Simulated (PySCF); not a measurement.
**`[O+]#[C-]->[In]([F])([F])[F]`, CF3InO: shieldings with and without spin–orbit coupling**

Bonds: In1-C2 2.416 Å, In1-F4 1.957 Å, In1-F5 1.954 Å, In1-F6 1.958 Å, C2-O3 1.110 Å.

Method: GIAO shieldings at PBE/pcJ-1 (dyall-v2z on In), gas phase, finite nuclei, structure from GFN2-xTB; PySCF 2.14 with density-fitted X2C routines. The geometry comes from tight binding, so the shape of the complex may be an artefact.

Equivalent atoms are averaged.

Isotropic shieldings, non-relativistic:
```
   atoms  σ (ppm)
     In1     3394
F4/F5/F6    304.9
      O3    -98.1
      C2      5.1
```

Task: Give the shieldings of the two-component calculation and the changes.

Result: 
| atoms | place against the nearest atom past Zn | scalar change | spin change | σ, full (ppm) |
| --- | --- | --- | --- | --- |
| In1 | itself | +37 | +821 | 4252 |
| F4/F5/F6 | bonded | -35.4 | +7.8 | 277.3 |
| O3 | 2 bonds away | +1.4 | +3.1 | -93.7 |
| C2 | bonded | +0.1 | -0.9 | 4.2 |

Scalar change: spin-free X2C less non-relativistic. Spin change: spin–orbit X2C less spin-free X2C; at a heavy nucleus it also holds the spin-dependent field terms, which shield all compounds of the element alike (a few ppm at F already). At C2 (bonded): deshielded by 0.9 ppm, so its chemical shift rises against a spin-free estimate.

Task: How much does spin–orbit coupling lower the total energy, and what happens to the HOMO–LUMO gap?

Result: With screened-nuclear spin–orbit coupling the energy falls by 19.9 eV, nearly all of it in the cores of the heavy atoms; the gap stays at 4.38 eV.

Cost: 3 timed runs behind this (PBE/pcJ-1 In:dyall-v2z NMR shielding; inputs of 6 atoms) needed 16 to 89 s of wall time each, on one thread of Arm Neoverse V2. The hosts were shared with other jobs, which can slow a run.
